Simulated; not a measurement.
All-electron atom: the astatine ion At25+ in [Kr] 4d10 4f14. Method: scalar-relativistic Kohn-Sham, PBEsol, spin-polarised, spherical densities, finite nucleus; Fermi nuclear charge, rms radius 5.5391 fm; computed with a radial shooting solver on a logarithmic mesh with Libxc functionals.

Normalised radial functions P(r) = r R(r), r in bohr:

r               4s      4f
0.0009653   0.2260  0.0000
0.001097    0.2465  0.0000
0.001237    0.2670  0.0000
0.001395    0.2886  0.0000
0.001585    0.3129  0.0000
0.001787    0.3365  0.0000
0.002015    0.3608  0.0000
0.00229     0.3873  0.0000
0.002582    0.4121  0.0000
0.002935    0.4382  0.0000
0.003309    0.4616  0.0000
0.003731    0.4832  0.0000
0.00424     0.5033  0.0000
0.004781    0.5182  0.0000
0.00539     0.5279  0.0000
0.006127    0.5311  0.0000
0.006908    0.5254  0.0001
0.007788    0.5096  0.0001
0.008852    0.4794  0.0002
0.009981    0.4366  0.0002
0.01125     0.3781  0.0004
0.01279     0.2967  0.0006
0.01442     0.2020  0.0009
0.01626     0.0897  0.0014
0.01848    -0.0477  0.0021
0.02083    -0.1894  0.0033
0.02349    -0.3377  0.0050
0.0267     -0.4942  0.0077
0.0301     -0.6277  0.0115
0.03421    -0.7410  0.0176
0.03858    -0.8041  0.0259
0.04349    -0.8100  0.0379
0.04943    -0.7383  0.0561
0.05574    -0.5891  0.0802
0.06284    -0.3604  0.1133
0.07142    -0.0415  0.1613
0.08053     0.3015  0.2211
0.0908      0.6469  0.2982
0.1032      0.9613  0.4021
0.1164      1.1470  0.5216
0.1312      1.1762  0.6622
0.1491      0.9991  0.8325
0.1681      0.6357  1.0053
0.1895      0.1166  1.1814
0.2154     -0.5295  1.3591
0.2429     -1.1234  1.5008
0.2739     -1.6076  1.6032
0.3113     -1.9190  1.6543
0.3509     -1.9837  1.6391
0.3989     -1.8283  1.5537
0.4497     -1.5318  1.4147
0.5071     -1.1669  1.2305
0.5763     -0.7840  1.0026
0.6498     -0.4853  0.7797
0.7326     -0.2686  0.5678
0.8327     -0.1248  0.3728
0.9388     -0.0529  0.2300
1.059      -0.0193  0.1285
1.203      -0.0054  0.0609
1.356      -0.0014  0.0264

4s: eigenvalue -1627.8 eV, 3 radial nodes at r = 0.0177, 0.0725, 0.194 bohr, <r> = 0.361 bohr, 90 % of the charge inside 0.516 bohr. 4f: eigenvalue -817.72 eV, 0 radial nodes, <r> = 0.396 bohr, 90 % of the charge inside 0.613 bohr.

Timing: the calculation behind this took 0.26 s on one thread (processor not recorded).
